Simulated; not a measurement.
Bk59+, 38 electrons, occupied as [Kr] 4d2. All-electron calculation, scalar-relativistic Kohn-Sham, BLYP, spin-polarised, spherical densities, finite nucleus; open shells are filled with parallel spins first (spin-orbit coupling, left out, can overturn this in heavy ions); Fermi nuclear charge, rms radius 5.82 fm (estimated from 0.836 A^(1/3) + 0.57 fm). Program: a radial shooting solver on a logarithmic mesh with Libxc functionals.

Radial electron density D(r) = 4 pi r^2 rho(r):

```
   r/bohr * D(r) (the largest magnitude, 190, reaches the edge; | marks zero)
 0.001247 |          *
 0.001598 |              *
 0.002064 |                  *
 0.002645 |                       *
 0.003389 |                             *
 0.004378 |                                  *
  0.00561 |                                      *
 0.007247 |                                        *
 0.009287 |                                        *
   0.0119 |                                     *
  0.01537 |                                   *
   0.0197 |                                     *
  0.02545 |                                            *
  0.03261 |                                                    *
  0.04179 |                                                      *
  0.05398 |                                              *
  0.06917 |                                        *
  0.08936 |                                             *
   0.1145 |                                                 *
   0.1467 |                                     *
   0.1895 |                    *
   0.2429 |                *
   0.3138 |            *
   0.4021 |    *
   0.5152 |*
   0.6656 *
   0.8529 *
```

D(r) has 3 maxima, at r = 0.00773, 0.0386, 0.109 bohr, and minima at 0.0159, 0.0703 bohr, inside which lie 1.83, 10.74 electrons.

Cost: the calculation behind this took 0.22 s on one thread (processor not recorded).
